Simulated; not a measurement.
Cartesian coordinates in Å:
```
F 0.728 -1.450 1.293
Si 0.329 0.026 0.890
Cl -1.233 0.654 2.005
C -0.231 -0.032 -0.953
F 0.766 -0.479 -1.736
F -1.285 -0.831 -1.151
F -0.562 1.193 -1.393
H 1.488 0.920 1.045
```

Total charge 0; spin multiplicity 1.

Question: List the r2SCAN/def2-TZVPP orbital energies in eV (the Gaussian-basis code of the program). (Best estimate.)

Answer: the program gave: Occupied: -2754.24, -1793.69, -667.59, -667.59, -667.59, -667.12, -279.73, -255.64, -194.17, -194.04, -194.03, -143.95, -98.86, -98.82, -98.76, -35.01, -32.67, -32.65, -32.28, -22.48, -18.63, -15.84, -15.41, -15.40, -14.04, -12.40, -12.26, -12.03, -11.98, -11.69, -11.07, -11.04, -10.43, -10.27, -9.53, -9.22, -8.43. Lowest empty: -0.86, -0.47, 0.77, 0.90, 2.56, 2.92, 3.57, 3.70.
